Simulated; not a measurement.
Results at the PBE0-D4/def2-TZVP geometry: HOMO–LUMO gap (PBE/def2-TZVPP) 2.03 eV; HOMO energy (ωB97M-V/def2-TZVPP) -9.42 eV; HOMO–LUMO gap (B3LYP/def2-TZVPP) 3.70 eV.

Task: Which molecule gave them?
A. `[Cu][Br]`
B. `[NH2][Cu-][OH2+]`
C. `CC#[N+][Cu-][OH]`
D. `C[S+](C)[Cu-][N]([SiH3])[SiH3]`

Result: A. The others give `C[S+](C)[Cu-][N]([SiH3])[SiH3]`: 3.39, -8.34, 5.04; `[NH2][Cu-][OH2+]`: 2.26, -7.51, 3.77; `CC#[N+][Cu-][OH]`: 2.95, -8.17, 4.72.

B3LYP here is the variant with VWN-RPA as its local correlation; programs differ in this.

Wall times of runs on species here: PBE0-D4/def2-TZVP vibrational analysis (3 runs), 14 s to 1.7 min each. They ran on 2 to 4 threads of AMD EPYC 7R13 or Arm Neoverse V2 (where recorded). Some shared hosts; development build.
